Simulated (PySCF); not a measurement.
Simulated C 1s region for `C(=C(F)C1CC1)(F)F`, binding energy against the vacuum level.

Every computed line was given a Gaussian of 0.6 eV full width at half maximum and an area set by the number of equivalent atoms; the highest printed point is 100. Computed with delta-SCF UKS SCAN, pcX-2 on the ionised atom, pcseg-1 elsewhere, spin-free X2C (PySCF).

binding energy (eV), intensity and a bar:
```
    290.1          0 
    290.2          1 
    290.3          4 #
    290.4         10 ###
    290.5         21 ######
    290.6         38 ############
    290.7         61 ##################
    290.8         82 #########################
    290.9         97 #############################
    291.0        100 ##############################
    291.1         93 ############################
    291.2         82 #########################
    291.3         72 #####################
    291.4         64 ###################
    291.5         56 #################
    291.6         46 ##############
    291.7         35 ##########
    291.8         23 #######
    291.9         13 ####
    292.0          6 ##
    292.1          3 #
    292.2          1 
    292.3          0 
    292.4          0 
    292.5          1 
    292.6          3 #
    292.7          7 ##
    292.8         15 ####
    292.9         25 #######
    293.0         36 ###########
    293.1         44 #############
    293.2         47 ##############
    293.3         43 #############
    293.4         34 ##########
    293.5         23 #######
    293.6         13 ####
    293.7          6 ##
    293.8          3 #
    293.9          1 
    294.0          0 
    294.1          0 
    294.2          1 
    294.3          3 #
    294.4          6 ##
    294.5         13 ####
    294.6         23 #######
    294.7         34 ##########
    294.8         43 #############
    294.9         47 ##############
    295.0         45 #############
    295.1         36 ###########
    295.2         25 #######
    295.3         15 ####
    295.4          7 ##
    295.5          3 #
    295.6          1 
    295.7          0 
    295.8          0
```

Question: How many maxima does the curve show, and how many computed lines lie under it?

Answer: The curve has 3 maxima (at 291.0, 293.2 and 294.9 eV). Under it lie 4 lines from 4 inequivalent carbon sites. At this width some lines have no maximum of their own.

Question: Decompose the envelope and assign each component. Numbering: `[F:1][C:2]([F:3])=[C:4]([F:5])[CH:6]1[CH2:7][CH2:8]1`.

Answer: 
```csv
position (eV),relative area,line,atoms,environment
290.94,2,C 1s,C7/C8,three-membered-ring carbon
291.49,1,C 1s,C6,allylic carbon
293.19,1,C 1s,C4,vinylic C–F carbon
294.91,1,C 1s,C2,=CF2 carbon
```

Question: What are the centre and the root-mean-square width of the whole band?

Answer: The area-weighted mean of the lines is 292.29 eV. Their own spread about it is 1.55 eV (rms) and each Gaussian has σ = 0.6/2.355 = 0.25 eV; the variances add, which gives 1.57 eV.

The listed C 1s values span 3.97 eV, from C7/C8 (bonded to 2 C and 2 H) to C2 (bonded to 2 F and C (double bond)). The widest gap between neighbouring values is 1.72 eV, between 293.19 and 294.91 eV. Summing the Pauling electronegativity differences to the bonded atoms, each weighted by its formal bond order, gives -0.70 for the lowest site and +2.86 for the highest; no listed site has a larger sum than the highest.

Shake-up satellites, vibrational structure and lifetime widths aren't simulated. The first atom of each set that the bonding makes equivalent was ionised and stands for the set. The structure is a single PBE0-D3(BJ)/def2-SVP conformer in the gas phase; no vibrational or solvent corrections.

Conformer computed: `[F:1][C:2]([F:3])=[C:4]([F:5])[CH:6]1[CH2:7][CH2:8]1`: C2–C4–C6–C7 148°.

Time and hardware: the PySCF run behind this (13 atoms in its input) took 65 s (wall time) on one thread (processor not recorded).
